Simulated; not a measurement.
Consider the ligand exchange at the Si–C bond: `BC[SiH2]O` + `NC=O` → `O=CN[SiH2]O` + `BC`.

Calculated with an electronic-structure code (gas phase, PBE0-D4/def2-TZVP geometries, no zero-point term in ΔE). CCSD(T)/CBS adds triple-zeta CCSD(T) − MP2 to the extrapolated MP2 energy (def2 sets, frozen cores). This one scheme is used for every species. Functionals use def2-TZVPP. Each species was taken in one conformer, which may not be the lowest.

`BC[SiH2]O`:

Z-matrix (Å, degrees):
```
C
Si 1 1.887
B 1 1.533 2 110.4
H 1 1.096 2 103.9 3 -122.2
H 1 1.095 2 103.3 3 122.5
O 2 1.648 1 110.9 3 -175.7
H 2 1.488 1 109.1 3 62.3
H 2 1.481 1 110.9 3 -59.4
H 3 1.198 1 120.7 2 88.3
H 3 1.198 1 120.8 2 -88.4
H 6 0.958 2 117.9 1 -67.9
```

`NC=O`:

Cartesian coordinates in Å:
```
N -0.530 -0.444 0.021
C 0.503 0.425 -0.025
O 0.820 1.072 -0.992
H -1.095 -0.582 -0.800
H -0.744 -0.956 0.857
H 1.045 0.485 0.939
```

`O=CN[SiH2]O`:

Z-matrix (Å, degrees):
```
Si
O 1 1.632
N 1 1.763 2 111.6
H 1 1.479 2 107.8 3 -115.2
H 1 1.480 2 112.4 3 121.3
H 2 0.962 1 113.4 3 -59.1
C 3 1.352 1 117.5 2 56.2
H 3 1.008 1 124.8 2 -121.2
O 7 1.215 3 122.3 1 -0.9
H 7 1.104 3 115.5 1 179.3
```

`BC`:

Z-matrix (Å, degrees):
```
C
B 1 1.548
H 1 1.091 2 115.2
H 1 1.105 2 103.3 3 -114.8
H 1 1.091 2 115.2 3 130.4
H 2 1.199 1 120.9 3 -157.0
H 2 1.199 1 120.9 3 26.7
```

```json
{"level": "B2PLYP", "ΔE (kJ/mol)": "-58.2"}
{"level": "CCSD/def2-TZVPP", "ΔE (kJ/mol)": "-60.4"}
```

(1) What does CCSD(T)/CBS give? (Estimate.)

Largest T1 diagnostic among the species: 0.016.

Results:

(1) The calculation gave: -59.3 kJ/mol. The listed levels differ from it by 1.1, -1.1 kJ/mol.

In def2-TZVPP, CCSD(T) changes the Hartree–Fock value by +6.8 kJ/mol (the triples alone add +0.7 kJ/mol) and MP2 changes it by +7.2 kJ/mol. From PBE to PBE0 (25 % exact exchange), in def2-TZVPP and without D4, ΔE moves by −3.7 kJ/mol.

CCSD(T)/CBS has its own doubt, a few kJ/mol and more with outer-core shells, so smaller differences from it don't rank the levels.

Wall times of runs on species here (6 to 11 atoms): PBE0-D4/def2-TZVPP single point (4 runs), 0.3 to 3.7 s each; PBE0-D4/def2-TZVP relaxation (4 runs), 1.9 to 64 s each; PBE0-D4/def2-TZVP vibrational analysis (3 runs), 7 s to 2.2 min each; CCSD(T)/def2-TZVPP single point (4 runs), 1.8 s to 4.8 min each. They ran on 2 to 4 threads of various AMD EPYC and Arm Neoverse processors (where recorded). Some hosts were shared with other jobs. The program was a development build.
